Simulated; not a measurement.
Kohn–Sham single points on C6H16Sn, SMILES `C[CH2][SnH]([CH2]C)[CH2]C`.

```yaml
crystal:
  periodic: [false, false, false]
  atoms:
    - {symbol: C, position_ang: [-0.060013, -3.045968, -0.744669]}
    - {symbol: C, position_ang: [-0.826879, -1.759623, -1.017675]}
    - {symbol: Sn, position_ang: [-0.580545, -0.277560, 0.530408]}
    - {symbol: C, position_ang: [1.529045, 0.067223, 0.824183]}
    - {symbol: C, position_ang: [2.209960, 0.590726, -0.432814]}
    - {symbol: C, position_ang: [-1.508952, 1.588321, -0.026656]}
    - {symbol: C, position_ang: [-1.223908, 2.716626, 0.954666]}
    - {symbol: H, position_ang: [-0.197955, -3.778929, -1.546077]}
    - {symbol: H, position_ang: [1.014825, -2.864697, -0.655519]}
    - {symbol: H, position_ang: [-0.384670, -3.519429, 0.186053]}
    - {symbol: H, position_ang: [-0.501738, -1.305578, -1.958121]}
    - {symbol: H, position_ang: [-1.896791, -1.957935, -1.122154]}
    - {symbol: H, position_ang: [-1.287051, -0.854828, 1.992174]}
    - {symbol: H, position_ang: [1.981502, -0.872528, 1.151759]}
    - {symbol: H, position_ang: [1.642899, 0.771157, 1.652835]}
    - {symbol: H, position_ang: [1.776641, 1.539256, -0.762986]}
    - {symbol: H, position_ang: [2.116918, -0.111547, -1.266256]}
    - {symbol: H, position_ang: [3.279417, 0.763154, -0.275380]}
    - {symbol: H, position_ang: [-1.150530, 1.844343, -1.027804]}
    - {symbol: H, position_ang: [-2.583999, 1.412249, -0.117242]}
    - {symbol: H, position_ang: [-1.590302, 2.481151, 1.957719]}
    - {symbol: H, position_ang: [-0.151971, 2.915136, 1.042144]}
    - {symbol: H, position_ang: [-1.701104, 3.652682, 0.647113]}
basis:
  gaussian: {orbitals: def2-TZVPP}
hamiltonian: {xc: {name: wB97X-V}}
output: {orbitals: {seedname: orbitals}}
```

```sh
$ dft run in.yaml --threads 4 --pin off --events-out ev --progress --plain --max-ram 66560MiB --backend cuda --devices 0, --max-vram 37GiB
```

Output, abridged:

```
Functional definition: wB97X-V
2456 factors; their error is unknown
657 factors; integrals over basis functions are off by at most 7.9e-6 eV
mean field evaluation 1: about -12304.7811 eV, gradient 6.7e1 eV
mean field evaluation 2: about -12308.7910 eV, gradient 5.2e1 eV
mean field evaluation 4: about -12314.9272 eV, gradient 1.7e0 eV
mean field evaluation 8: about -12314.9486 eV, gradient 1.1e-1 eV
mean field evaluation 16: about -12314.9498 eV, gradient 1.8e-4 eV
mean field -12314.94980550 eV, -452.5660579793 hartree, gradient 5.3e-5 eV, S^2 0.000000; 0 other end points of the search recorded, 0 dependent functions left out
reference -12314.94980250 eV, -452.5660578690 hartree; 37, 37 occupied and 423, 423 virtual orbitals, 2456 factors
Total energy: -12314.94980250 eV, -452.5660578690 hartree
```

It took 3.4 s on 4 threads of an AMD EPYC 7R13 on a shared host and a share of an NVIDIA H100 80 GB, with 1.1 GiB of host memory at the peak.

With the line `hamiltonian: {xc: lda}` (abridged; 3.1 s):

```
Functional definition: SPW92
mean field evaluation 16: about -12245.3534 eV, gradient 1.7e-3 eV
mean field -12245.35338049 eV, -450.0084365343 hartree, gradient 4.1e-5 eV, S^2 0.000000
Total energy: -12245.35344188 eV, -450.0084387904 hartree
```

Changing it to `hamiltonian: {xc: {name: CAM-B3LYP}, dispersion: d4}` (abridged; 4.4 s):

```
Functional definition: CAM-B3LYP
mean field evaluation 16: about -12312.6279 eV, gradient 8.0e-5 eV
mean field -12312.62793451 eV, -452.4807307944 hartree, gradient 8.0e-5 eV, S^2 0.000000
Total energy: -12313.09947201 eV, -452.4980594777 hartree
```

The same input with `hamiltonian: {xc: pbe0, dispersion: d4}` (abridged; 4.3 s):

```
Functional definition: PBE0
mean field evaluation 16: about -12309.0704 eV, gradient 8.1e-5 eV
mean field -12309.07035952 eV, -452.3499923248 hartree, gradient 8.1e-5 eV, S^2 0.000000
Total energy: -12309.53055491 eV, -452.3669041935 hartree
```

Changing it to `hamiltonian: {xc: {name: B97M-V}}` (abridged; 6 s):

```
Functional definition: B97M-V
mean field evaluation 16: about -12317.3726 eV, gradient 3.8e-3 eV
mean field -12317.37256070 eV, -452.6550925907 hartree, gradient 2.3e-5 eV, S^2 0.000000
Total energy: -12317.37265039 eV, -452.6550958868 hartree
```

With the line `hamiltonian: {xc: {name: LC-wPBE}}` (abridged; 3.2 s):

```
Functional definition: LC-wPBE
mean field evaluation 16: about -12314.3322 eV, gradient 2.0e-4 eV
mean field -12314.33216421 eV, -452.5433600807 hartree, gradient 7.1e-5 eV, S^2 0.000000
Total energy: -12314.33216422 eV, -452.5433600811 hartree
```
